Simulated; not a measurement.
Reactions of `[BH2][GeH2][CH3]`.

Gas-phase electronic energies from the program, PBE0-D4/def2-TZVP geometries. CBS: MP2 limit from def2 TZ/QZ plus the TZ coupled-cluster correction, frozen cores. This one scheme is used for every species. DFT in def2-TZVPP. For Ge outer-core shells are correlated without core-valence functions, which leaves a few kJ/mol of doubt a bond. Scalar relativity is left out up to krypton. Each species was taken in one conformer, which may not be the lowest. Close contacts that the SMILES don't draw, and that count in the energies: Al···F 2.03 Å in `N[SiH](F)[CH2][AlH2]`.

```csv
reaction,r2SCAN-D4 (eV),CCSD/CBS(def2) (eV),CCSD(T)/CBS(def2) (eV)
`[BH2][GeH2][CH3]` + `[NH2][GeH3]` → `B[NH][GeH3]` + `[CH3][GeH3]`,-1.72,-1.66,-1.68
`[BH2][GeH2][CH3]` + `BN[SiH2][SiH3]` → `[BH2][GeH2][SiH2][SiH3]` + `BNC`,0.51,0.63,0.60
`[BH2][GeH2][CH3]` + `N[SiH](F)[CH2][AlH2]` → `[CH3][GeH2][CH2][AlH2]` + `B[SiH](N)F`,0.67,0.64,0.64
`[BH2][GeH2][CH3]` + `CCN` → `BNCC` + `[CH3][GeH3]`,-1.84,-1.75,-1.78
`[BH2][GeH2][CH3]` + `[OH][AlH][Cl]` → `[CH3][GeH2][AlH][Cl]` + `BO`,-0.45,-0.38,-0.41
`[BH2][GeH2][CH3]` + `COC(O)S` → `[BH2][GeH2][O]C` + `CC(O)S`,-0.38,-0.47,-0.45
`[BH2][GeH2][CH3]` + `F[SiH2][O][GeH3]` → `[BH2][GeH2][F]` + `C[SiH2][O][GeH3]`,0.79,0.89,0.88
`[BH2][GeH2][CH3]` + SiH₄ → `[BH2][GeH2][SiH3]` + CH₄,-0.56,-0.46,-0.47
`[BH2][GeH2][CH3]` + `FC1(F)C=C1` → `BC1(F)C=C1` + `[CH3][GeH2][F]`,-1.51,-1.54,-1.55
`[BH2][GeH2][CH3]` + `O[SiH2]F` → `[BH2][GeH2][O][SiH2]F` + CH₄,-0.61,-0.59,-0.58
```

Largest T1 diagnostic: 0.014, for `BO`.

Wall-clock times of runs on species here (5 to 13 atoms): PBE0-D4/def2-TZVPP single point (29 runs), 0.25 to 6.5 s each; r2SCAN-D4/def2-TZVPP single point (29 runs), 0.6 to 8.5 s each; CCSD(T)/def2-TZVPP single point (29 runs), 0.55 s to 6.8 min each; PBE0-D4/def2-TZVP vibrational analysis (22 runs), 1.7 s to 3 min each. They ran on 2 to 4 threads of various AMD EPYC, Arm Neoverse and Intel Xeon processors (where recorded). Some hosts were shared, and the program was a development build.
